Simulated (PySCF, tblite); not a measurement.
Isomers of C6H10FPS. All values are computed: GFN2-xTB (tblite) harmonic vibrations without scaling, gas phase. Against measured fundamentals such values can be off by several per cent, at times by over 20. Modes of hydrogen on phosphorus can be 10 to 20 % off. One conformer each.

Electronic energies: PBE0/pcSseg-1 single points on the GFN2-xTB geometries (PySCF, gas phase).

```
                SMILES  electronic energy, lowest = 0 (kcal/mol)
 CCC1=C(F)C[P@H](=S)C1                                      10.6
 CC[P@@]1(=S)C=C(F)CC1                                       4.9
CC1=C(F)C[P@](C)(=S)C1                                       0.0
```

Q: How do GFN2-xTB zero-point energies change the relative energies?

A: 
```tsv
SMILES	ZPE (kcal/mol)	of it from modes above 1550 cm⁻¹	electronic (kcal/mol)	with ZPE, lowest = 0 (kcal/mol)	lowest mode (cm⁻¹)	rings
CC1=C(F)C[P@](C)(=S)C1	90.7	45.2	0.0	0.0	52	1
CC[P@@]1(=S)C=C(F)CC1	91.9	45.2	4.9	6.1	65	1
CCC1=C(F)C[P@H](=S)C1	91.0	44.0	10.6	10.9	46	1
```

The zero-point energies span 1.2 kcal/mol, from `CC1=C(F)C[P@](C)(=S)C1` to `CC[P@@]1(=S)C=C(F)CC1`. The order is unchanged.

Q: And how do the electronic energies of GFN2-xTB itself compare?

A: `CC1=C(F)C[P@](C)(=S)C1` 0.0; `CC[P@@]1(=S)C=C(F)CC1` 4.9; `CCC1=C(F)C[P@H](=S)C1` 3.3 kcal/mol, lowest = 0. Against the energies above, taken from the same isomer `CC1=C(F)C[P@](C)(=S)C1`, the largest difference is 7.3 kcal/mol.

Q: What do entropy and thermal enthalpy add at 298.15 K and 1 bar (rigid rotor, harmonic oscillator, one conformer each)?

A: 
```
                SMILES  point group  symmetry number  S (cal/(mol K))  H − H(0) (kcal/mol)  ZPE + H − H(0) − TS (kcal/mol)
CC1=C(F)C[P@](C)(=S)C1           C1                1            102.3                 7.47                            67.6
 CC[P@@]1(=S)C=C(F)CC1           C1                1            101.5                 7.23                            68.8
 CCC1=C(F)C[P@H](=S)C1           C1                1            101.8                 7.12                            67.7
```

Cost: 3 of the runs behind this (PBE0/pcSseg-1 NMR shielding; inputs of 19 atoms) took 36 s to 2.2 min of wall time each, on one thread (processor not recorded).
